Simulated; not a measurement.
All-electron atom: Nd in [Xe] 4f4 6s1 6p1 (not the ground configuration).

Method: scalar-relativistic Kohn-Sham, r2SCAN, spin-polarised, spherical densities, finite nucleus; open shells are filled with parallel spins first (spin-orbit coupling, left out, can overturn this in heavy ions); meta-GGA in the generalised Kohn-Sham scheme; Fermi nuclear charge, rms radius 4.9123 fm; computed with a radial shooting solver on a logarithmic mesh with Libxc functionals.

Energy parts (eV):
part                      energy
total                 -261898.55
kinetic                278729.85
electron-nucleus      -636009.55
Hartree                101443.31
exchange-correlation    -6062.16

Orbitals (lengths in bohr, moments of r in powers of bohr; r(max) is where P^2 peaks; r(90%) holds 90 % of the orbital's charge):
orbital  occ.  eigenvalue (eV)  r(90%)   r(max)
1s up       1        -43468.03  0.0427  0.01510
1s down     1        -43468.02  0.0427  0.01510
2s up       1        -7051.049   0.156  0.08545
2s down     1        -7051.068   0.156  0.08545
2p up       3        -6300.004   0.145  0.06893
2p down     3        -6300.008   0.145  0.06893
3s up       1        -1538.174   0.390   0.2434
3s down     1        -1536.845   0.390   0.2434
3p up       3        -1299.990   0.396   0.2385
3p down     3        -1298.653   0.395   0.2384
3d up       5        -969.6082   0.377   0.1964
3d down     5        -968.5528   0.377   0.1963
4s up       1        -311.2491   0.873   0.5655
4s down     1        -307.4974   0.872   0.5652
4p up       3        -232.8724   0.936   0.5901
4p down     3        -229.0385   0.935   0.5897
4d up       5        -121.0749    1.06   0.6191
4d down     5        -117.1172    1.06   0.6184
4f up       4          -3.5160    1.92   0.6622
5s up       1         -43.4724    2.11    1.319
5s down     1         -41.1858    2.16    1.333
5p up       3         -24.4008    2.51    1.490
5p down     3         -22.7001    2.55    1.513
6s up       1          -4.6294    6.40    3.791
6p up       1          -2.0757    8.21    4.812

The highest occupied level is 6p up at -2.076 eV. The electron density at the nucleus is 4.722e+05 e/bohr^3 (large components only). Summed over all electrons, <r^2> = 99.87 bohr^2, which gives a Langevin (diamagnetic) susceptibility term of -79.1 x 10^-6 cm^3/mol. The spin density at the nucleus is 21.36 e/bohr^3 (1s 0.08, 2s -0.02, 3s -6.76, 4s -0.90, 5s 11.69, 6s 17.26).

Timing: the calculation behind this took 0.24 s of wall time on one thread (processor not recorded).
